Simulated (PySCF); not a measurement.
Calculation: PySCF 2.14.0 with ωB97X-D3(BJ)/def2-TZVP // PBE0-D3(BJ)/def2-TZVP. Gas-phase values, no solvent. One relaxed conformer stands for a flexible species; it need not be the lowest. Delta-SCF ions had no search for a lower state. Excitations are Tamm–Dancoff values on a coarser integration grid. The basis has no diffuse functions, so Rydberg states are missing or too high.

Reference species (SMILES): `C/C=[SiH]/C` (neutral, multiplicity 1).

```json
{
  "HOMO": "-8.02 eV",
  "HOMO–LUMO gap": "9.51 eV",
  "S1–T1 gap (TDA)": "2.58 eV",
  "vertical ionisation energy (Delta-SCF)": "7.78 eV"
}
```

After one change: the HOMO drops by 0.37 eV; the HOMO–LUMO gap falls by 0.20 eV; the S1–T1 gap (TDA) goes up by 0.07 eV; the vertical ionisation energy (Delta-SCF) rises by 0.40 eV.

Question: Which change was made? The new species is one of these.
A) `C/C=C/[SiH3]`
B) `CCC=[SiH2]` (C–C–C–Si torsion 119°)
C) `C=C[SiH2]C` (C–C–Si–C torsion 120°)
D) `C=[SiH]CC` (C–Si–C–C torsion 0°)

Answer: B, `CCC=[SiH2]` (C–C–C–Si torsion 119°)
